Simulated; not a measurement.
Program: an electronic-structure code.

The input (input.yaml):

```yaml
crystal:
  periodic: [false, false, false]
  atoms:
    - { symbol: C, position_ang: [-2.211433, -0.485018, -0.422611] }
    - { symbol: Si, position_ang: [-0.458686, -1.118151, -0.884928] }
    - { symbol: Si, position_ang: [1.119296, -0.566905, 0.792887] }
    - { symbol: C, position_ang: [1.255018, 1.34162, 1.029314] }
    - { symbol: S, position_ang: [1.932988, 2.256665, -0.495459] }
    - { symbol: H, position_ang: [-2.217282, 0.606757, -0.324055] }
    - { symbol: H, position_ang: [-2.932992, -0.76375, -1.198701] }
    - { symbol: H, position_ang: [-2.539806, -0.919557, 0.528383] }
    - { symbol: H, position_ang: [-0.038348, -0.51987, -2.206209] }
    - { symbol: H, position_ang: [-0.475552, -2.615149, -1.063824] }
    - { symbol: H, position_ang: [0.676481, -1.167069, 2.107541] }
    - { symbol: H, position_ang: [2.482158, -1.110693, 0.463271] }
    - { symbol: H, position_ang: [0.29599, 1.786707, 1.314731] }
    - { symbol: H, position_ang: [1.981549, 1.565076, 1.818313] }
    - { symbol: H, position_ang: [1.108819, 1.658436, -1.429152] }
basis:
  gaussian: { orbitals: "6-31G" }
hamiltonian:
  xc: r2scan
neb:
  order_check: false
  images: 7
  f_tol: 0.05
  max_iterations: 8
  final_atoms:
    - { symbol: C, position_ang: [-2.41604666, -0.67442074, -0.44216815] }
    - { symbol: Si, position_ang: [-0.7375013, -1.49920119, -0.89078338] }
    - { symbol: Si, position_ang: [1.01344687, -0.68842705, 0.48325081] }
    - { symbol: C, position_ang: [0.9563745, 1.16808544, 0.42181997] }
    - { symbol: S, position_ang: [2.4654874, 2.04976653, 0.58107823] }
    - { symbol: H, position_ang: [-2.35145019, 0.41312337, -0.56469454] }
    - { symbol: H, position_ang: [-3.21365, -1.04884506, -1.09421085] }
    - { symbol: H, position_ang: [-2.68699367, -0.89102997, 0.59759994] }
    - { symbol: H, position_ang: [-0.42004477, -1.22221673, -2.34032019] }
    - { symbol: H, position_ang: [-0.86663547, -2.99821466, -0.74461787] }
    - { symbol: H, position_ang: [0.86318446, -1.33222562, 1.85628384] }
    - { symbol: H, position_ang: [2.35464534, -1.15622666, -0.03023885] }
    - { symbol: H, position_ang: [0.05047093, 1.75055499, 0.56303084] }
    - { symbol: H, position_ang: [2.63127003, 2.85512812, 1.81055021] }
  initial_path: idpp
```

Command:

```bash
$ dft run input.yaml --threads 2 --pin off --max-ram 3072MiB --backend cpu --events-out ev --progress --plain --runs-dir out
```

Problem. What happens when this is run?

Solution. The program refused the input.

```
Error: invalid value for `neb.final_atoms`: lists 14 atoms but crystal.atoms has 15 — the final endpoint must contain the same atoms in the same order
```

The r2SCAN/6-31G path search behind this (15 atoms in its input) lasted 0.04 s of wall time on 2 threads of Intel Xeon Platinum 8488C (Sapphire Rapids). The host was shared, and the program was a development build.
